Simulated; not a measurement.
## Nudged elastic band run: H6OW

Input file:

```yaml
crystal:
  periodic: [false, false, false]
  atoms:
    - { symbol: W, position_ang: [0.153918, 0.019867, 0.280775] }
    - { symbol: O, position_ang: [0.605948, -0.144546, 2.068101] }
    - { symbol: H, position_ang: [0.213312, -0.655636, 2.791252] }
    - { symbol: H, position_ang: [1.321421, 0.888857, -0.571664] }
    - { symbol: H, position_ang: [-0.299688, 1.600433, -0.121794] }
    - { symbol: H, position_ang: [-1.496404, 0.243484, -0.042819] }
    - { symbol: H, position_ang: [-0.607116, -1.315935, -0.434245] }
    - { symbol: H, position_ang: [1.137409, -0.917923, -0.732405] }
basis:
  gaussian: { orbitals: def2-SVP }
hamiltonian:
  xc: b3lyp
  dispersion: d4
neb:
  order_check: false
  images: 5
  f_tol: 0.05
  max_iterations: 59
  final_atoms:
    - { symbol: W, position_ang: [-0.33119529, -0.02228189, -0.37040556] }
    - { symbol: O, position_ang: [0.55422897, 0.3272705, 1.64127234] }
    - { symbol: H, position_ang: [0.3739372, -0.29877905, 2.35705865] }
    - { symbol: H, position_ang: [1.48218379, 0.59198702, 1.71530903] }
    - { symbol: H, position_ang: [0.29123225, 1.55293827, -0.68925858] }
    - { symbol: H, position_ang: [-1.79629841, -0.13580503, 0.53019241] }
    - { symbol: H, position_ang: [0.80653476, -1.28230092, -0.16790274] }
    - { symbol: H, position_ang: [-0.35182327, -1.0144279, -1.77906455] }
  initial_path:
    images:
      - { positions_ang: [[0.153918, 0.019867, 0.280775], [0.605948, -0.144546, 2.068101], [0.213312, -0.655636, 2.791252], [1.321421, 0.888857, -0.571664], [-0.299688, 1.600433, -0.121794], [-1.496404, 0.243484, -0.042819], [-0.607116, -1.315935, -0.434245], [1.137409, -0.917923, -0.732405]] }
      - { positions_ang: [[0.10651305, 0.0044147, 0.18553158], [0.70479472, -0.0583555, 2.02397277], [0.14075204, -0.5005476, 2.61410381], [1.45902567, 0.623351, -0.1028366], [-0.22071434, 1.63013372, -0.11287018], [-1.56619932, 0.12774712, -0.04736328], [-0.37601956, -1.45812833, -0.26112598], [0.78064774, -0.6500141, -1.06221111]] }
      - { positions_ang: [[0.05910811, -0.01103761, 0.09028817], [0.80364143, 0.027835, 1.97984454], [0.06819207, -0.34545921, 2.43695561], [1.59663034, 0.35784499, 0.36599079], [-0.14174067, 1.65983445, -0.10394637], [-1.63599464, 0.01201024, -0.05190756], [-0.14492312, -1.60032166, -0.08800696], [0.42388648, -0.38210521, -1.39201722]] }
      - { positions_ang: [[0.01170316, -0.02648991, -0.00495525], [0.90248815, 0.1140255, 1.93571631], [-0.00436789, -0.19037081, 2.25980742], [1.734235, 0.09233899, 0.83481819], [-0.06276701, 1.68953517, -0.09502255], [-1.70578995, -0.10372663, -0.05645184], [0.08617333, -1.74251499, 0.08511205], [0.06712521, -0.11419631, -1.72182332]] }
      - { positions_ang: [[-0.10259632, -0.02508724, -0.12677202], [0.78640176, 0.18510717, 1.83756832], [0.1217338, -0.22650689, 2.29222449], [1.65021793, 0.25888833, 1.12831513], [0.05523274, 1.64400287, -0.29310123], [-1.73595944, -0.11441943, 0.13909625], [0.32629381, -1.5891103, 0.00077379], [-0.07252428, -0.41427351, -1.74090373]] }
      - { positions_ang: [[-0.21689581, -0.02368456, -0.24858879], [0.67031536, 0.25618883, 1.73942033], [0.2478355, -0.26264297, 2.32464157], [1.56620086, 0.42543767, 1.42181208], [0.1732325, 1.59847057, -0.49117991], [-1.76612893, -0.12511223, 0.33464433], [0.56641428, -1.43570561, -0.08356447], [-0.21217378, -0.7143507, -1.75998414]] }
      - { positions_ang: [[-0.33119529, -0.02228189, -0.37040556], [0.55422897, 0.3272705, 1.64127234], [0.3739372, -0.29877905, 2.35705865], [1.48218379, 0.59198702, 1.71530903], [0.29123225, 1.55293827, -0.68925858], [-1.79629841, -0.13580503, 0.53019241], [0.80653476, -1.28230092, -0.16790274], [-0.35182327, -1.0144279, -1.77906455]] }
```

Run as:

```bash
$ dft run input.yaml --threads 1 --pin off --max-ram 2048MiB --backend cpu --events-out ev --progress --plain --runs-dir out
```

Output, in part (warnings, iteration lines, the closing report on the highest movable image, with atoms numbered from 0):

```
NEB end point (image 0): max|allowed force component| = 4.926e-3 eV/Å (the criterion of neb.relax_end_points is 1.000e-2)
NEB end point (image 6): max|allowed force component| = 1.635e-2 eV/Å (the criterion of neb.relax_end_points is 1.000e-2)
NEB iter   1: max|band force component| = 9.887e0 eV/Å  barrier→ = 7.9036 eV  barrier← = 5.1174 eV  Δτ_max = 0.1985 Å  (373 SCF iters)
NEB iter   2: max|band force component| = 3.077e0 eV/Å  barrier→ = 6.0471 eV  barrier← = 3.2609 eV  Δτ_max = 0.2000 Å  (227 SCF iters)
NEB iter   3: max|band force component| = 4.647e0 eV/Å  barrier→ = 5.2938 eV  barrier← = 2.5076 eV  Δτ_max = 0.1032 Å  (187 SCF iters)
NEB iter   4: max|band force component| = 2.460e0 eV/Å  barrier→ = 4.5131 eV  barrier← = 1.7270 eV  Δτ_max = 0.2000 Å  (193 SCF iters)
NEB iter   5: max|band force component| = 1.994e0 eV/Å  barrier→ = 3.5902 eV  barrier← = 0.8040 eV  Δτ_max = 0.2000 Å  (188 SCF iters)
NEB iter   6: max|band force component| = 1.116e0 eV/Å  barrier→ = 3.1419 eV  barrier← = 0.3557 eV  Δτ_max = 0.1955 Å  (180 SCF iters)
NEB iter   7: max|band force component| = 6.525e-1 eV/Å  barrier→ = 3.1520 eV  barrier← = 0.3658 eV  Δτ_max = 0.2000 Å  (175 SCF iters)
NEB iter   8: max|band force component| = 1.023e0 eV/Å  barrier→ = 2.9687 eV  barrier← = 0.1825 eV  Δτ_max = 0.1017 Å  (182 SCF iters)
NEB iter   9: max|band force component| = 6.653e-1 eV/Å  barrier→ = 2.8531 eV  barrier← = 0.0669 eV  Δτ_max = 0.2000 Å  (174 SCF iters)
NEB iter  10: max|band force component| = 7.498e-1 eV/Å  barrier→ = 2.8385 eV  barrier← = 0.0524 eV  Δτ_max = 0.0991 Å  (175 SCF iters)
NEB iter  11: max|band force component| = 6.576e-1 eV/Å  barrier→ = 2.8498 eV  barrier← = 0.0637 eV  Δτ_max = 0.0990 Å  (173 SCF iters)
NEB iter  12: max|band force component| = 5.109e-1 eV/Å  barrier→ = 2.8577 eV  barrier← = 0.0715 eV  Δτ_max = 0.0989 Å  (175 SCF iters)
NEB iter  13: max|band force component| = 3.898e-1 eV/Å  barrier→ = 2.8704 eV  barrier← = 0.0842 eV  CI = image 4  Δτ_max = 0.1004 Å  (174 SCF iters)
NEB iter  14: max|band force component| = 7.181e-1 eV/Å  barrier→ = 2.9495 eV  barrier← = 0.1634 eV  CI = image 4  Δτ_max = 0.0502 Å  (172 SCF iters)
NEB iter  15: max|band force component| = 1.300e0 eV/Å  barrier→ = 3.0096 eV  barrier← = 0.2235 eV  CI = image 4  Δτ_max = 0.1002 Å  (166 SCF iters)
NEB iter  16: max|band force component| = 1.727e0 eV/Å  barrier→ = 3.1190 eV  barrier← = 0.3329 eV  CI = image 4  Δτ_max = 0.1993 Å  (171 SCF iters)
NEB iter  17: max|band force component| = 2.093e0 eV/Å  barrier→ = 3.2642 eV  barrier← = 0.4781 eV  CI = image 4  Δτ_max = 0.2000 Å  (175 SCF iters)
NEB iter  18: max|band force component| = 1.761e0 eV/Å  barrier→ = 3.2803 eV  barrier← = 0.4941 eV  CI = image 4  Δτ_max = 0.2000 Å  (172 SCF iters)
NEB iter  19: max|band force component| = 1.065e0 eV/Å  barrier→ = 3.2713 eV  barrier← = 0.4851 eV  CI = image 4  Δτ_max = 0.2000 Å  (179 SCF iters)
NEB iter  20: max|band force component| = 7.869e-1 eV/Å  barrier→ = 3.4595 eV  barrier← = 0.6734 eV  CI = image 4  Δτ_max = 0.1007 Å  (180 SCF iters)
NEB iter  21: max|band force component| = 7.376e-1 eV/Å  barrier→ = 3.3911 eV  barrier← = 0.6049 eV  CI = image 4  Δτ_max = 0.0993 Å  (169 SCF iters)
NEB iter  22: max|band force component| = 5.647e-1 eV/Å  barrier→ = 3.4323 eV  barrier← = 0.6461 eV  CI = image 4  Δτ_max = 0.1012 Å  (166 SCF iters)
NEB iter  23: max|band force component| = 6.361e-1 eV/Å  barrier→ = 3.4547 eV  barrier← = 0.6685 eV  CI = image 4  Δτ_max = 0.0500 Å  (161 SCF iters)
NEB iter  24: max|band force component| = 4.366e-1 eV/Å  barrier→ = 3.4213 eV  barrier← = 0.6352 eV  CI = image 4  Δτ_max = 0.0499 Å  (158 SCF iters)
NEB iter  25: max|band force component| = 4.633e-1 eV/Å  barrier→ = 3.3934 eV  barrier← = 0.6072 eV  CI = image 4  Δτ_max = 0.0882 Å  (156 SCF iters)
NEB iter  26: max|band force component| = 2.352e-1 eV/Å  barrier→ = 3.3541 eV  barrier← = 0.5680 eV  CI = image 4  Δτ_max = 0.0424 Å  (171 SCF iters)
NEB iter  27: max|band force component| = 1.990e-1 eV/Å  barrier→ = 3.3614 eV  barrier← = 0.5753 eV  CI = image 4  Δτ_max = 0.1003 Å  (160 SCF iters)
NEB iter  28: max|band force component| = 1.411e-1 eV/Å  barrier→ = 3.3587 eV  barrier← = 0.5725 eV  CI = image 4  Δτ_max = 0.0165 Å  (156 SCF iters)
NEB iter  29: max|band force component| = 7.089e-2 eV/Å  barrier→ = 3.3577 eV  barrier← = 0.5715 eV  CI = image 4  Δτ_max = 0.0387 Å  (155 SCF iters)
NEB iter  30: max|band force component| = 3.385e-2 eV/Å  barrier→ = 3.3573 eV  barrier← = 0.5711 eV  CI = image 4  Δτ_max = 0.0000 Å  (314 SCF iters)
Total energy: -3965.51202910 eV, -145.7298791488 hartree
Atom 0 at    -0.473163    -0.065540     0.015117 Å, force    -0.011497     0.000461     0.000761 eV/Å
Atom 1 at     0.649643     0.077277     1.778315 Å, force    -0.001910     0.001178    -0.005443 eV/Å
Atom 2 at     1.198863    -0.685399     2.024213 Å, force     0.002895    -0.002345     0.002513 eV/Å
Atom 3 at     0.867303     0.921273     0.925510 Å, force    -0.001690    -0.003714     0.008189 eV/Å
Atom 4 at     0.654630     1.332671    -0.063289 Å, force     0.003435     0.002415    -0.007455 eV/Å
Atom 5 at    -2.204097     0.147190    -0.046691 Å, force     0.002933     0.001183     0.000827 eV/Å
Atom 6 at     0.047820    -1.673112     0.075528 Å, force     0.004959     0.001000     0.000965 eV/Å
Atom 7 at     0.287801    -0.335758    -1.471502 Å, force     0.000875    -0.000178    -0.000357 eV/Å
Dipole moment:     0.146950     0.057290     0.359113 e Å
```

It converged. Neighbouring images differ by up to 1.8 eV, so the band resolves the path poorly. A vibrational analysis at the climbing image gives one clearly imaginary mode, 1286i cm⁻¹: a first-order saddle point. The orbitals stay closed-shell, which can raise the energy where a bond breaks towards radicals; this wasn't checked here.

Final band (atoms are numbered from 1 in the order of the input):

```
image  path coordinate (Å)  energy (eV)  W1–H4 (Å)  O2–H4 (Å)
    0                 0.00         0.00       1.69       2.92
    1                 1.11         0.14       1.68       2.85
    2                 2.22         0.34       1.66       2.36
    3                 3.34         1.58       1.66       2.03
    4                 4.45         3.36       1.90       1.22
    5                 5.90         2.80       2.86       0.97
    6                 7.35         2.79       2.83       0.97
```

The run took 8.2 min on 1 thread of Arm Neoverse V2 (shared host), peak memory 0.15 GiB.
